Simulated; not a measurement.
Species: Eu V. Configuration: [Xe] 4f5.

All-electron calculation, scalar-relativistic Kohn-Sham, r2SCAN, spin-polarised, spherical densities, finite nucleus; open shells are filled with parallel spins first (spin-orbit coupling, left out, can overturn this in heavy ions); meta-GGA in the generalised Kohn-Sham scheme; Fermi nuclear charge, rms radius 5.1115 fm. Program: a radial shooting solver on a logarithmic mesh with Libxc functionals.

Energy parts (hartree):
part                       energy
total                 -10841.6234
kinetic                11614.7010
electron-nucleus      -26312.8108
Hartree                 4097.4344
exchange-correlation    -240.9480

Orbitals (lengths in bohr, moments of r in powers of bohr; r(max) is where P^2 peaks; r(90%) holds 90 % of the orbital's charge):
| orbital | occ. | eigenvalue (hartree) | r(max) | r(90%) |
|---|---|---|---|---|
| 1s up | 1 | -1781.923 | 0.01420 | 0.0404 |
| 1s down | 1 | -1781.923 | 0.01420 | 0.0404 |
| 2s down | 1 | -295.0228 | 0.08052 | 0.147 |
| 2s up | 1 | -295.0224 | 0.08052 | 0.147 |
| 2p up | 3 | -262.9398 | 0.06514 | 0.137 |
| 2p down | 3 | -262.9398 | 0.06514 | 0.137 |
| 3s up | 1 | -66.82619 | 0.2286 | 0.366 |
| 3s down | 1 | -66.73475 | 0.2285 | 0.365 |
| 3p up | 3 | -56.78924 | 0.2243 | 0.371 |
| 3p down | 3 | -56.69766 | 0.2242 | 0.370 |
| 3d up | 5 | -43.35894 | 0.1841 | 0.352 |
| 3d down | 5 | -43.28749 | 0.1840 | 0.352 |
| 4s up | 1 | -15.06081 | 0.5269 | 0.810 |
| 4s down | 1 | -14.83933 | 0.5267 | 0.809 |
| 4p up | 3 | -11.72868 | 0.5495 | 0.866 |
| 4p down | 3 | -11.50630 | 0.5491 | 0.866 |
| 4d up | 5 | -7.06485 | 0.5713 | 0.970 |
| 4d down | 5 | -6.84136 | 0.5709 | 0.972 |
| 5s up | 1 | -3.36564 | 1.200 | 1.87 |
| 5s down | 1 | -3.26404 | 1.214 | 1.91 |
| 5p up | 3 | -2.48661 | 1.336 | 2.13 |
| 5p down | 3 | -2.41306 | 1.356 | 2.17 |
| 4f up | 5 | -2.00937 | 0.5762 | 1.35 |
| 4f down | 0 | -1.80219 | 0.5784 | 1.41 |
| 5d up | 0 | -1.35567 | 1.670 | 2.84 |
| 5d down | 0 | -1.31161 | 1.705 | 2.88 |
| 6s up | 0 | -1.10255 | 2.723 | 4.10 |
| 6s down | 0 | -1.06170 | 2.745 | 4.19 |

The highest occupied level is 4f up at -54.678 eV. Spin moment in Bohr magnetons: 5. The electron density at the nucleus is 6.055e+05 e/bohr^3 (large components only). The density falls to 0.001 e/bohr^3 at r = 3.11 bohr. The spin density at the nucleus is 5.01 e/bohr^3 (1s 0.01, 2s -0.37, 3s -14.33, 4s 1.88, 5s 17.82). Summed over all electrons, <r^2> = 32.39 bohr^2, which gives a Langevin (diamagnetic) susceptibility term of -25.7 x 10^-6 cm^3/mol.

Cost: the calculation behind this took 0.23 s of wall time on one thread (processor not recorded).
